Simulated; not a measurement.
# Nudged elastic band run: CH$_{3}$MgNO

Input:

```yaml
crystal:
  periodic: [false, false, false]
  atoms:
    - { symbol: C, position_ang: [-1.088772, 1.41071, 0.728047] }
    - { symbol: "N", position_ang: [-0.336784, 0.434047, 0.549036] }
    - { symbol: Mg, position_ang: [0.632128, -0.818032, -0.469894] }
    - { symbol: O, position_ang: [1.577768, -2.040429, -1.38625] }
    - { symbol: H, position_ang: [-1.543976, 2.009821, -0.083107] }
    - { symbol: H, position_ang: [-1.36727, 1.764741, 1.736329] }
    - { symbol: H, position_ang: [2.126898, -2.760858, -1.074161] }
basis:
  gaussian: { orbitals: def2-mTZVP }
hamiltonian:
  xc: cam_b3lyp
  dispersion: d4
neb:
  order_check: false
  images: 5
  f_tol: 0.05
  max_iterations: 60
  final_atoms:
    - { symbol: C, position_ang: [-1.14673094, 1.49319316, 0.1019451] }
    - { symbol: "N", position_ang: [-0.59820166, 0.76910165, 1.05291862] }
    - { symbol: Mg, position_ang: [0.42868418, -0.56129106, 0.09865907] }
    - { symbol: O, position_ang: [1.40343536, -1.82518382, -0.70951367] }
    - { symbol: H, position_ang: [-0.78866536, 1.03475469, -0.88896932] }
    - { symbol: H, position_ang: [-0.84174901, 1.0787022, 1.9883105] }
    - { symbol: H, position_ang: [1.54321942, -1.98927681, -1.6433503] }
  initial_path:
    images:
      - { positions_ang: [[-1.088772, 1.41071, 0.728047], [-0.336784, 0.434047, 0.549036], [0.632128, -0.818032, -0.469894], [1.577768, -2.040429, -1.38625], [-1.543976, 2.009821, -0.083107], [-1.36727, 1.764741, 1.736329], [2.126898, -2.760858, -1.074161]] }
      - { positions_ang: [[-1.0296366, 1.33435112, 0.5662207], [-0.35072351, 0.45127738, 0.73770611], [0.68044372, -0.88214088, -0.09043983], [1.39881192, -1.80961821, -1.25434501], [-1.29891053, 1.69241067, -0.33668873], [-1.2946777, 1.67104284, 1.65931699], [1.89468471, -2.45732292, -1.28177024]] }
      - { positions_ang: [[-0.97050121, 1.25799224, 0.40439441], [-0.36466302, 0.46850776, 0.92637622], [0.72875943, -0.94624976, 0.28901433], [1.21985584, -1.57880741, -1.12244001], [-1.05384505, 1.37500033, -0.59027045], [-1.2220854, 1.57734468, 1.58230499], [1.66247141, -2.15378784, -1.48937948]] }
      - { positions_ang: [[-0.91136581, 1.18163337, 0.24256811], [-0.37860253, 0.48573813, 1.11504632], [0.77707515, -1.01035865, 0.6684685], [1.04089976, -1.34799662, -0.99053502], [-0.80877958, 1.05759, -0.84385218], [-1.14949311, 1.48364652, 1.50529298], [1.43025812, -1.85025275, -1.69698872]] }
      - { positions_ang: [[-0.98982085, 1.28548663, 0.19569378], [-0.45180224, 0.58019264, 1.09433709], [0.66094482, -0.86066945, 0.47853203], [1.16174496, -1.50705902, -0.89686123], [-0.80207484, 1.04997823, -0.85889123], [-1.04691174, 1.34866508, 1.66629882], [1.46791188, -1.8965941, -1.67910925]] }
      - { positions_ang: [[-1.0682759, 1.38933989, 0.14881944], [-0.52500195, 0.67464715, 1.07362785], [0.5448145, -0.71098026, 0.28859555], [1.28259016, -1.66612142, -0.80318745], [-0.7953701, 1.04236646, -0.87393028], [-0.94433037, 1.21368364, 1.82730466], [1.50556565, -1.94293545, -1.66122977]] }
      - { positions_ang: [[-1.14673094, 1.49319316, 0.1019451], [-0.59820166, 0.76910165, 1.05291862], [0.42868418, -0.56129106, 0.09865907], [1.40343536, -1.82518382, -0.70951367], [-0.78866536, 1.03475469, -0.88896932], [-0.84174901, 1.0787022, 1.9883105], [1.54321942, -1.98927681, -1.6433503]] }
```

Command:

```bash
$ dft run input.yaml --threads 2 --pin off --max-ram 3072MiB --backend cpu --events-out ev --progress --plain --runs-dir out
```

Output, in part (warnings, iteration lines, the closing report on the highest movable image, with atoms numbered from 0):

```
NEB end point (image 0): max|allowed force component| = 8.588e-3 eV/Å (the criterion of neb.relax_end_points is 1.000e-2)
NEB end point (image 6): max|allowed force component| = 4.647e-3 eV/Å (the criterion of neb.relax_end_points is 1.000e-2)
NEB iter   1: max|band force component| = 1.390e1 eV/Å  barrier→ = 5.1540 eV  barrier← = 3.7389 eV  Δτ_max = 0.1938 Å  (202 SCF iters)
NEB iter   2: max|band force component| = 3.909e0 eV/Å  barrier→ = 3.4505 eV  barrier← = 2.0353 eV  Δτ_max = 0.2000 Å  (175 SCF iters)
NEB iter   3: max|band force component| = 4.120e0 eV/Å  barrier→ = 3.9624 eV  barrier← = 2.5472 eV  Δτ_max = 0.0982 Å  (180 SCF iters)
NEB iter   4: max|band force component| = 1.681e0 eV/Å  barrier→ = 3.8717 eV  barrier← = 2.4566 eV  Δτ_max = 0.1934 Å  (174 SCF iters)
NEB iter   5: max|band force component| = 3.103e0 eV/Å  barrier→ = 3.9904 eV  barrier← = 2.5753 eV  Δτ_max = 0.1050 Å  (182 SCF iters)
NEB iter   6: max|band force component| = 1.165e0 eV/Å  barrier→ = 3.7848 eV  barrier← = 2.3696 eV  Δτ_max = 0.2000 Å  (173 SCF iters)
NEB iter   7: max|band force component| = 2.363e0 eV/Å  barrier→ = 3.6368 eV  barrier← = 2.2216 eV  Δτ_max = 0.0997 Å  (181 SCF iters)
NEB iter   8: max|band force component| = 1.482e0 eV/Å  barrier→ = 3.4516 eV  barrier← = 2.0365 eV  Δτ_max = 0.0973 Å  (174 SCF iters)
NEB iter   9: max|band force component| = 5.611e-1 eV/Å  barrier→ = 3.8269 eV  barrier← = 2.4117 eV  Δτ_max = 0.1991 Å  (180 SCF iters)
NEB iter  10: max|band force component| = 6.949e-1 eV/Å  barrier→ = 3.4390 eV  barrier← = 2.0239 eV  Δτ_max = 0.1012 Å  (174 SCF iters)
NEB iter  11: max|band force component| = 1.446e0 eV/Å  barrier→ = 3.1456 eV  barrier← = 1.7305 eV  Δτ_max = 0.0507 Å  (176 SCF iters)
NEB iter  12: max|band force component| = 6.755e-1 eV/Å  barrier→ = 3.0604 eV  barrier← = 1.6453 eV  Δτ_max = 0.1020 Å  (176 SCF iters)
NEB iter  13: max|band force component| = 9.979e-1 eV/Å  barrier→ = 2.7156 eV  barrier← = 1.3005 eV  Δτ_max = 0.0501 Å  (177 SCF iters)
NEB iter  14: max|band force component| = 5.058e-1 eV/Å  barrier→ = 2.5966 eV  barrier← = 1.1814 eV  Δτ_max = 0.1002 Å  (181 SCF iters)
NEB iter  15: max|band force component| = 6.207e-1 eV/Å  barrier→ = 2.7189 eV  barrier← = 1.3038 eV  Δτ_max = 0.0993 Å  (174 SCF iters)
NEB iter  16: max|band force component| = 6.171e-1 eV/Å  barrier→ = 2.7856 eV  barrier← = 1.3704 eV  Δτ_max = 0.0997 Å  (174 SCF iters)
NEB iter  17: max|band force component| = 6.382e-1 eV/Å  barrier→ = 2.8213 eV  barrier← = 1.4062 eV  Δτ_max = 0.1008 Å  (175 SCF iters)
NEB iter  18: max|band force component| = 1.121e0 eV/Å  barrier→ = 2.8087 eV  barrier← = 1.3935 eV  Δτ_max = 0.0498 Å  (174 SCF iters)
NEB iter  19: max|band force component| = 6.174e-1 eV/Å  barrier→ = 2.8093 eV  barrier← = 1.3941 eV  Δτ_max = 0.1006 Å  (179 SCF iters)
NEB iter  20: max|band force component| = 2.944e0 eV/Å  barrier→ = 2.7398 eV  barrier← = 1.3247 eV  Δτ_max = 0.0502 Å  (174 SCF iters)
NEB iter  21: max|band force component| = 1.087e0 eV/Å  barrier→ = 2.7330 eV  barrier← = 1.3179 eV  Δτ_max = 0.0979 Å  (175 SCF iters)
NEB iter  22: max|band force component| = 8.641e-1 eV/Å  barrier→ = 2.4739 eV  barrier← = 1.0588 eV  Δτ_max = 0.2000 Å  (173 SCF iters)
NEB iter  23: max|band force component| = 6.010e-1 eV/Å  barrier→ = 2.0461 eV  barrier← = 0.6310 eV  Δτ_max = 0.1993 Å  (174 SCF iters)
NEB iter  24: max|band force component| = 7.977e-1 eV/Å  barrier→ = 1.7827 eV  barrier← = 0.3675 eV  CI = image 4  Δτ_max = 0.2000 Å  (172 SCF iters)
NEB iter  25: max|band force component| = 4.142e0 eV/Å  barrier→ = 2.9314 eV  barrier← = 1.5163 eV  CI = image 4  Δτ_max = 0.0999 Å  (180 SCF iters)
NEB iter  26: max|band force component| = 3.962e0 eV/Å  barrier→ = 3.2126 eV  barrier← = 1.7975 eV  CI = image 4  Δτ_max = 0.1970 Å  (175 SCF iters)
NEB iter  27: max|band force component| = 5.003e0 eV/Å  barrier→ = 3.6657 eV  barrier← = 2.2506 eV  CI = image 4  Δτ_max = 0.1020 Å  (181 SCF iters)
NEB iter  28: max|band force component| = 1.615e0 eV/Å  barrier→ = 3.6557 eV  barrier← = 2.2406 eV  CI = image 4  Δτ_max = 0.1956 Å  (177 SCF iters)
NEB iter  29: max|band force component| = 8.055e-1 eV/Å  barrier→ = 3.6110 eV  barrier← = 2.1959 eV  CI = image 4  Δτ_max = 0.1934 Å  (175 SCF iters)
NEB iter  30: max|band force component| = 4.962e0 eV/Å  barrier→ = 3.5876 eV  barrier← = 2.1725 eV  CI = image 4  Δτ_max = 0.0993 Å  (181 SCF iters)
NEB iter  31: max|band force component| = 4.547e-1 eV/Å  barrier→ = 3.5663 eV  barrier← = 2.1512 eV  CI = image 4  Δτ_max = 0.1586 Å  (177 SCF iters)
NEB iter  32: max|band force component| = 3.632e-1 eV/Å  barrier→ = 3.5535 eV  barrier← = 2.1384 eV  CI = image 4  Δτ_max = 0.0878 Å  (175 SCF iters)
NEB iter  33: max|band force component| = 3.168e-1 eV/Å  barrier→ = 3.5473 eV  barrier← = 2.1322 eV  CI = image 4  Δτ_max = 0.1979 Å  (177 SCF iters)
NEB iter  34: max|band force component| = 1.636e0 eV/Å  barrier→ = 3.5437 eV  barrier← = 2.1286 eV  CI = image 4  Δτ_max = 0.0997 Å  (177 SCF iters)
NEB iter  35: max|band force component| = 1.071e0 eV/Å  barrier→ = 3.5418 eV  barrier← = 2.1267 eV  CI = image 4  Δτ_max = 0.0998 Å  (175 SCF iters)
NEB iter  36: max|band force component| = 1.842e0 eV/Å  barrier→ = 3.5411 eV  barrier← = 2.1260 eV  CI = image 4  Δτ_max = 0.0504 Å  (178 SCF iters)
NEB iter  37: max|band force component| = 1.143e0 eV/Å  barrier→ = 3.5407 eV  barrier← = 2.1256 eV  CI = image 4  Δτ_max = 0.0503 Å  (168 SCF iters)
NEB iter  38: max|band force component| = 2.024e0 eV/Å  barrier→ = 3.5405 eV  barrier← = 2.1254 eV  CI = image 4  Δτ_max = 0.0251 Å  (169 SCF iters)
NEB iter  39: max|band force component| = 6.399e-1 eV/Å  barrier→ = 3.5405 eV  barrier← = 2.1253 eV  CI = image 4  Δτ_max = 0.0517 Å  (175 SCF iters)
NEB iter  40: max|band force component| = 8.004e-1 eV/Å  barrier→ = 3.5404 eV  barrier← = 2.1253 eV  CI = image 4  Δτ_max = 0.0250 Å  (175 SCF iters)
NEB iter  41: max|band force component| = 4.457e-1 eV/Å  barrier→ = 3.5404 eV  barrier← = 2.1252 eV  CI = image 4  Δτ_max = 0.0253 Å  (177 SCF iters)
NEB iter  42: max|band force component| = 1.747e0 eV/Å  barrier→ = 3.5404 eV  barrier← = 2.1252 eV  CI = image 4  Δτ_max = 0.0125 Å  (171 SCF iters)
NEB iter  43: max|band force component| = 3.423e-1 eV/Å  barrier→ = 3.5403 eV  barrier← = 2.1252 eV  CI = image 4  Δτ_max = 0.0250 Å  (159 SCF iters)
NEB iter  44: max|band force component| = 2.712e-1 eV/Å  barrier→ = 3.5403 eV  barrier← = 2.1252 eV  CI = image 4  Δτ_max = 0.0250 Å  (163 SCF iters)
NEB iter  45: max|band force component| = 8.288e-1 eV/Å  barrier→ = 3.5403 eV  barrier← = 2.1252 eV  CI = image 4  Δτ_max = 0.0125 Å  (165 SCF iters)
NEB iter  46: max|band force component| = 5.484e-1 eV/Å  barrier→ = 3.5403 eV  barrier← = 2.1251 eV  CI = image 4  Δτ_max = 0.0063 Å  (162 SCF iters)
NEB iter  47: max|band force component| = 1.811e-1 eV/Å  barrier→ = 3.5403 eV  barrier← = 2.1251 eV  CI = image 4  Δτ_max = 0.0125 Å  (141 SCF iters)
NEB iter  48: max|band force component| = 2.069e-1 eV/Å  barrier→ = 3.5403 eV  barrier← = 2.1251 eV  CI = image 4  Δτ_max = 0.0063 Å  (163 SCF iters)
NEB iter  49: max|band force component| = 4.147e-1 eV/Å  barrier→ = 3.5403 eV  barrier← = 2.1251 eV  CI = image 4  Δτ_max = 0.0031 Å  (150 SCF iters)
NEB iter  50: max|band force component| = 1.435e-1 eV/Å  barrier→ = 3.5403 eV  barrier← = 2.1251 eV  CI = image 4  Δτ_max = 0.0063 Å  (137 SCF iters)
NEB iter  51: max|band force component| = 4.749e-2 eV/Å  barrier→ = 3.5403 eV  barrier← = 2.1251 eV  CI = image 4  Δτ_max = 0.0000 Å  (289 SCF iters)
Total energy: -10063.87284746 eV, -369.8405056061 hartree
Atom 0 at    -1.222458     1.684505     0.586661 Å, force     0.000281     0.000148     0.000274 eV/Å
Atom 1 at    -0.594339     0.537814     0.463529 Å, force    -0.000134     0.000514    -0.000736 eV/Å
Atom 2 at     0.631056    -0.680864    -0.390401 Å, force     0.000280     0.000087     0.000000 eV/Å
Atom 3 at     1.740876    -1.921878    -1.058589 Å, force    -0.001091    -0.000227     0.000491 eV/Å
Atom 4 at    -1.031865     2.499567    -0.146407 Å, force     0.000028     0.000016    -0.000087 eV/Å
Atom 5 at    -1.386022     0.725001     1.374210 Å, force    -0.000032    -0.000710     0.000189 eV/Å
Atom 6 at     1.862743    -2.844145    -0.829003 Å, force     0.000668     0.000172    -0.000132 eV/Å
Dipole moment:     0.153882    -0.317490    -0.063462 e Å
```

The run converged. Neighbouring images differ by up to 3.5 eV, so the band resolves the path poorly. A vibrational analysis at the climbing image gives one clearly imaginary mode, 2203i cm⁻¹: a first-order saddle point. The orbitals stay closed-shell, which can raise the energy where a bond breaks towards radicals; this wasn't checked here.

Final band (atoms are numbered from 1 in the order of the input):

```tsv
image	path coordinate (Å)	energy (kcal/mol)	C1–H6 (Å)	N2–H6 (Å)
0	0.00	0.0	1.10	2.06
1	0.88	0.2	1.10	2.06
2	1.75	0.3	1.11	2.06
3	2.63	1.1	1.10	2.01
4	3.50	81.6	1.25	1.22
5	4.79	33.2	1.94	1.02
6	6.07	32.6	1.96	1.01
```

Run time: 4.6 min on 2 threads of Intel(R) Xeon(R) 6975P-C (Granite Rapids), with other jobs on the host, peak memory 0.2 GiB.
